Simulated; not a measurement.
The numbers below are computed, except where a source is named.
Species: Db. Configuration: [Rn] 5f14 6d(up 3, down 0) 7s2 (the NIST ground configuration).

Code: a radial shooting solver on a logarithmic mesh with Libxc functionals. Model: scalar-relativistic Kohn-Sham, PBE, spin-polarised, spherical densities, finite nucleus; Fermi nuclear charge, rms radius 5.96 fm (estimated from 0.836 A^(1/3) + 0.57 fm).

Energy parts (eV):
part                       energy
total                 -1073442.02
kinetic                1351047.86
electron-nucleus      -2798612.07
Hartree                 390540.39
exchange-correlation    -16418.20

Orbitals (lengths in bohr, moments of r in powers of bohr):
orbital  occ.  eigenvalue (eV)   <1/r>       <r^4>
1s down     1        -161628.4   159.7   9.317e-08
1s up       1        -161628.4   159.7   9.317e-08
2s up       1        -31898.91   37.73  0.00001185
2s down     1        -31898.86   37.73  0.00001185
2p up       3        -25002.58   28.72  0.00001275
2p down     3        -25002.54   28.72  0.00001275
3s up       1        -8384.151   13.66   0.0004179
3s down     1        -8384.142   13.66   0.0004179
3p up       3        -6523.790   11.20   0.0005656
3p down     3        -6523.781   11.20   0.0005656
3d up       5        -5233.220   10.19   0.0004478
3d down     5        -5233.194   10.19   0.0004478
4s up       1        -2298.670   5.990    0.007942
4s down     1        -2298.637   5.990    0.007942
4p up       3        -1694.691   5.039     0.01204
4p down     3        -1694.661   5.039     0.01204
4d up       5        -1202.782   4.531     0.01469
4d down     5        -1202.745   4.531     0.01468
4f up       7        -721.7768   4.187     0.01413
4f down     7        -721.7443   4.187     0.01413
5s up       1        -550.5065   2.803      0.1227
5s down     1        -550.4254   2.803      0.1228
5p up       3        -353.8130   2.345      0.2152
5p down     3        -353.7488   2.345      0.2152
5d up       5        -181.0195   1.982      0.3974
5d down     5        -180.9599   1.983      0.3965
6s up       1         -83.7653   1.205       2.739
6s down     1         -83.2665   1.210       2.687
6p up       3         -37.1706  0.9142       7.785
6p down     3         -36.1067  0.9225       7.547
5f up       7         -23.3688   1.461       1.861
5f down     7         -23.1051   1.468       1.774
7s up       1          -6.8656  0.4074       183.1
7s down     1          -5.4787  0.3924       224.7
6d up       3          -3.4578  0.5179       122.4
6d down     0          -1.9571  0.5014       189.0

The highest occupied level is 6d up at -3.458 eV. The electron density at the nucleus is 2.137e+07 e/bohr^3 (large components only). Summed over all electrons, <r^2> = 86.73 bohr^2, which gives a Langevin (diamagnetic) susceptibility term of -68.7 x 10^-6 cm^3/mol. For comparison, the ionisation energy in NIST's Atomic Spectra Database is 6.8 eV (theoretical). In exact Kohn-Sham theory the highest level is minus the ionisation energy, but local and semilocal functionals leave it too shallow, through self-interaction and a potential that decays too fast; potentials with the right tail come closer.

Beside tabulated values, note that scalar-relativistic runs lack spin-orbit coupling.

Run time: the calculation behind this took 0.51 s of wall time on one thread (processor not recorded).
